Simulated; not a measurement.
The mean radii <r> (bohr) of the occupied orbitals of an atom or ion are listed with their occupations. All-electron calculation, scalar-relativistic Kohn-Sham, PBEsol, spin-polarised, spherical densities, finite nucleus; Fermi nuclear charge, rms radius of each element as measured or else 0.836 A^(1/3) + 0.57 fm. Program: a radial shooting solver on a logarithmic mesh with Libxc functionals.

orbital  occ.      <r>
1s up       1  0.01505
1s down     1  0.01505
2s up       1  0.06326
2s down     1  0.06326
2p up       3  0.05799
2p down     3  0.05799
3s up       1   0.1631
3s down     1   0.1631
3p up       3   0.1658
3p down     3   0.1658
3d up       5   0.1504
3d down     5   0.1504
4s up       1   0.3553
4s down     1   0.3552
4p up       3   0.3794
4p down     3   0.3791
4d up       5   0.3943
4d down     5   0.3937
4f up       7   0.3954
4f down     7   0.3940
5s up       1   0.7166
5s down     1   0.7149
5p up       3   0.7784

Name the element and its charge. Open shells, if any, are filled with parallel spins first.

Answer. Z = 86, radon, charge +21: Rn21+ in [Kr] 4d10 4f14 5s2 5p3. The 1s radius gives Z: for a bare nucleus <r> = (2 gamma + 1)/(2Z) with gamma = sqrt(1 - (Z/c)^2), 0.01487 bohr for Z = 86, and screening makes it slightly larger (0.01505 here). The occupations add up to 65, and the charge is Z minus that.

Timing: the run behind this took 0.23 s (wall time) on one thread (processor not recorded).
